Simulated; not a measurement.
Caution: the highest occupied level lies above zero: the isolated polyanion is unbound against loss of an electron, or held by its Coulomb barrier alone, so the level follows the basis.  By single points with B3LYP-D3(BJ)/def2-SVPD this is an excited spin state. This state lies 0.57 eV above the relaxed state of multiplicity 1. def2 core potentials replace the inner electrons of Y.

B3LYP has the VWN-RPA correlation part, as in Gaussian. 

## C6H14N4Y2 (charge -2) with the pieces (SMILES) c1ccccc1 (charge -2, multiplicity 3)

Level of theory: B3LYP-D3(BJ)/def2-SVPD // PBE-D3(BJ)/def2-SVP run with an electronic-structure code.

```yaml
highest_occupied_spin_orbital: 3.82 eV
total_energy: -14492.09 eV
cost: roughly 4 core-minutes
```

Bonded distances (Å): C1–C2 1.474, C1–C6 1.427, C1–H7 1.099, C1–Y13 2.626, C1–Y14 2.647, C2–C3 1.485, C2–H8 1.100, C2–Y13 2.780, C2–Y14 2.504, C3–C4 1.428, C3–H9 1.100, C3–Y13 2.659, C3–Y14 2.635, C4–C5 1.468, C4–H10 1.100, C4–Y13 2.719, C4–Y14 2.646, C5–C6 1.480, C5–H11 1.099, C5–Y13 2.908, C5–Y14 2.527, C6–H12 1.099, C6–Y13 2.727, C6–Y14 2.635, Y13–Y14 4.470, Y13–N15 2.213, Y13–N18 2.215, Y14–N21 2.249, Y14–N24 2.248, N15–H16 1.031, N15–H17 1.031, N18–H19 1.030, N18–H20 1.032, N21–H22 1.031, N21–H23 1.031, N24–H25 1.030, N24–H26 1.031. Angles (°): C2–C1–C6 121.3, C2–C1–H7 118.7, C2–C1–Y13 80.0, C2–C1–Y14 68.1, C6–C1–H7 119.4, C6–C1–Y13 78.5, C6–C1–Y14 73.8, H7–C1–Y13 120.0, H7–C1–Y14 123.9, Y13–C1–Y14 116.0, C1–C2–C3 116.0, C1–C2–H8 118.7, C1–C2–Y13 68.5, C1–C2–Y14 78.8, C3–C2–H8 118.9, C3–C2–Y13 69.7, C3–C2–Y14 78.1, H8–C2–Y13 107.6, H8–C2–Y14 136.9, Y13–C2–Y14 115.5, C2–C3–C4 120.6, C2–C3–H9 119.2, C2–C3–Y13 78.7, C2–C3–Y14 68.4, C4–C3–H9 120.0, C4–C3–Y13 77.0, C4–C3–Y14 74.8, H9–C3–Y13 119.9, H9–C3–Y14 124.8, Y13–C3–Y14 115.2, C3–C4–C5 121.3, C3–C4–H10 119.5, C3–C4–Y13 72.3, C3–C4–Y14 73.9, C5–C4–H10 118.8, C5–C4–Y13 82.1, C5–C4–Y14 69.1, H10–C4–Y13 123.3, H10–C4–Y14 123.8, Y13–C4–Y14 112.8, C4–C5–C6 116.7, C4–C5–H11 118.9, C4–C5–Y13 67.9, C4–C5–Y14 78.1, C6–C5–H11 119.0, C6–C5–Y13 68.1, C6–C5–Y14 77.4, H11–C5–Y13 112.9, H11–C5–Y14 136.6, Y13–C5–Y14 110.5, C1–C6–C5 120.5, C1–C6–H12 120.0, C1–C6–Y13 70.7, C1–C6–Y14 74.8, C5–C6–H12 119.4, C5–C6–Y13 81.7, C5–C6–Y14 69.4, H12–C6–Y13 121.5, H12–C6–Y14 125.5, Y13–C6–Y14 113.0, C1–Y13–C2 31.5, C1–Y13–C3 56.7, C1–Y13–C4 65.2, C1–Y13–C5 54.0, C1–Y13–C6 30.9, C1–Y13–Y14 32.2, C1–Y13–N15 94.9, C1–Y13–N18 128.8, C2–Y13–C3 31.6, C2–Y13–C4 54.8, C2–Y13–C5 62.4, C2–Y13–C6 54.7, C2–Y13–Y14 30.4, C2–Y13–N15 109.7, C2–Y13–N18 98.7, C3–Y13–C4 30.8, C3–Y13–C5 53.7, C3–Y13–C6 65.0, C3–Y13–Y14 32.2, C3–Y13–N15 139.6, C3–Y13–N18 84.9, C4–Y13–C5 30.0, C4–Y13–C6 54.9, C4–Y13–Y14 33.1, C4–Y13–N15 159.9, C4–Y13–N18 99.7, C5–Y13–C6 30.2, C5–Y13–Y14 32.0, C5–Y13–N15 134.9, C5–Y13–N18 129.3, C6–Y13–Y14 32.9, C6–Y13–N15 106.6, C6–Y13–N18 149.8, Y14–Y13–N15 127.1, Y14–Y13–N18 117.0, N15–Y13–N18 95.2, C1–Y14–C2 33.1, C1–Y14–C3 56.7, C1–Y14–C4 65.9, C1–Y14–C5 58.4, C1–Y14–C6 31.4, C1–Y14–Y13 31.9, C1–Y14–N21 98.7, C1–Y14–N24 154.3, C2–Y14–C3 33.5, C2–Y14–C4 58.8, C2–Y14–C5 71.7, C2–Y14–C6 58.9, C2–Y14–Y13 34.2, C2–Y14–N21 118.7, C2–Y14–N24 121.6, C3–Y14–C4 31.4, C3–Y14–C5 58.5, C3–Y14–C6 66.6, C3–Y14–Y13 32.5, C3–Y14–N21 152.2, C3–Y14–N24 99.2, C4–Y14–C5 32.9, C4–Y14–C6 56.7, C4–Y14–Y13 34.1, C4–Y14–N21 155.2, C4–Y14–N24 98.6, C5–Y14–C6 33.2, C5–Y14–Y13 37.5, C5–Y14–N21 122.8, C5–Y14–N24 119.4, C6–Y14–Y13 34.2, C6–Y14–N21 99.8, C6–Y14–N24 152.6, Y13–Y14–N21 128.8, Y13–Y14–N24 129.0, N21–Y14–N24 102.1, Y13–N15–H16 123.8, Y13–N15–H17 129.6, H16–N15–H17 106.3, Y13–N18–H19 130.0, Y13–N18–H20 121.4, H19–N18–H20 106.4, Y14–N21–H22 127.8, Y14–N21–H23 126.3, H22–N21–H23 104.9, Y14–N24–H25 126.2, Y14–N24–H26 128.2, H25–N24–H26 105.0.
Charge -2, spin multiplicity 3.
